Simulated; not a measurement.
Final energies of [CH2F]+ in kcal/mol relative to the state "singlet", each level at its own relaxed geometry (unnamed code in def2-TZVP; correlated levels with the program's default frozen cores; open shells unrestricted; singlets unrestricted at r2SCANh, unrestricted at CAM-B3LYP, restricted at MP2, restricted at CCSD(T)). A few starts can't show that the lowest structure is among them.

The multiplicity alone is fixed; the levels may sit in different spatial states of the open shells.

CCSD(T) started from a stationary point reached with r2SCANh/def2-TZVP; MP2 started from a stationary point reached with r2SCANh/def2-TZVP, and so inherits that basin.

The structure taken as zero, at frozen-core CCSD(T)/def2-TZVP:

```xyz
4

C     -0.0589     0.0056     0.0014
F      1.1679    -0.1115    -0.0269
H     -0.6476    -0.9185    -0.0070
H     -0.4612     1.0244     0.0326
```
Charge +1, spin multiplicity 1.

```tsv
state	ends at CCSD(T) as	r2SCANh	CAM-B3LYP	MP2	CCSD(T)
triplet	bonds of the start, pyramidal, angles summing to 315° (Cs)	85.7	92.7	99.3	?
singlet	bonds of the start, trigonal planar (C2v)	0.0	0.0	0.0	0.0
```

**Question.** Estimate the withheld CCSD(T) energies.

**Answer.** 
- triplet, CCSD(T): 98.9
